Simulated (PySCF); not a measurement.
# How the electrostatic solvation energy scales with the dielectric constant

System: BrCs, singlet, at a GFN2-xTB geometry (such geometries of metal compounds can be far from the true shape) (core potentials on Cs). Level: M062X/def2-TZVP (PySCF). Sums are taken with unrounded values, so a last digit can differ.

IEF-PCM at a fixed geometry gives E(solvent) - E(gas) = -14.64 kcal/mol in methanol (ε = 32.613). Other solvents: dichloromethane (ε = 8.93), tetrahydrofuran (ε = 7.4257), chloroform (ε = 4.7113).

Task: Estimate the other solvents by scaling with f(ε) = (ε - 1)/(2ε + 1) (Onsager, for a dipole).

Result: f = 0.4774 for methanol; each estimate is -14.64 × f(ε)/0.4774.
| solvent | f(ε) | estimate (kcal/mol) | IEF-PCM run (kcal/mol) |
|---|---|---|---|
| dichloromethane | 0.4205 | -12.90 | -12.75 |
| tetrahydrofuran | 0.4054 | -12.44 | -12.25 |
| chloroform | 0.3561 | -10.92 | -10.65 |
The scaling leaves out higher multipoles, the cavity's shape and the solute's polarisation. Cavity and dispersion terms are in neither column.
